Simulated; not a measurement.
The numbers below are computed, except where a source is named.
Fm III, 98 electrons, occupied as [Rn] 5f12 (the NIST ground configuration). Level of theory: scalar-relativistic Kohn-Sham, LDA (Slater exchange, Perdew-Wang correlation), spin-polarised, spherical densities, finite nucleus; open shells are filled with parallel spins first (spin-orbit coupling, left out, can overturn this in heavy ions); Fermi nuclear charge, rms radius 5.89 fm (estimated from 0.836 A^(1/3) + 0.57 fm) (a radial shooting solver on a logarithmic mesh with Libxc functionals).

Unscreened Slater integrals over Kohn-Sham orbitals (eV). They are taken over the spin-up orbitals. Empty in this configuration: 7s.

integral,value
"F0(5f,5f)",22.590
"F2(5f,5f)",11.061
"F4(5f,5f)",7.1841
"F6(5f,5f)",5.2630
"F0(5f,6p)",17.523
"F2(5f,6p)",7.5416
"G2(5f,6p)",4.8815
"G4(5f,6p)",3.5860
"F0(5f,6s)",20.629
"G3(5f,6s)",6.3309
"F0(5f,7s)",9.7545
"G3(5f,7s)",0.60066
"F0(6p,6p)",15.397
"F2(6p,6p)",8.3873
"F0(6p,6s)",17.021
"G1(6p,6s)",10.273
"F0(6p,7s)",9.3752
"G1(6p,7s)",1.1156
"F0(6s,6s)",19.566
"F0(6s,7s)",9.6439
"G0(6s,7s)",0.41373
"F0(7s,7s)",7.7513

Derived for the open shells (J is the average intra-shell exchange parameter used in DFT+U). 5f: F4/F2 = 0.649, F6/F2 = 0.476, J = (286 F2 + 195 F4 + 250 F6)/6435 = 0.9138 eV.

Time and hardware: the run behind this took 0.39 s on one thread (processor not recorded).
